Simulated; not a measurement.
Results of a calculation; reference values are marked as such.
Species: Zr+. Configuration: [Ar] 3d10 4s2 4p5 4d2 5s1 5p1 (not the ground configuration). Level of theory: Dirac Kohn-Sham, PBEsol, spin-unpolarised, spherical densities, point nucleus; open shells fill j = l - 1/2 first (a radial shooting solver on a logarithmic mesh with Libxc functionals).

Spin-orbit splittings of the eigenvalues, e(l+1/2) - e(l-1/2), with zeta = 2 splitting/(2l+1) and mean radii in bohr:

shell,occ.,splitting (eV),zeta (eV),<r> j=l-1/2,<r> j=l+1/2
2p,6,85.78,57.19,0.1387,0.1431
3p,6,13.67,9.115,0.4550,0.4655
3d,10,2.500,1.000,0.4502,0.4537
4p,5,1.875,1.250,1.319,1.348
4d,2,0.1782,0.07129,1.910,1.925
5p,1,0.2075,0.1383,3.848,3.919

Cost: the calculation behind this took 0.2 s of wall time on one thread (processor not recorded).
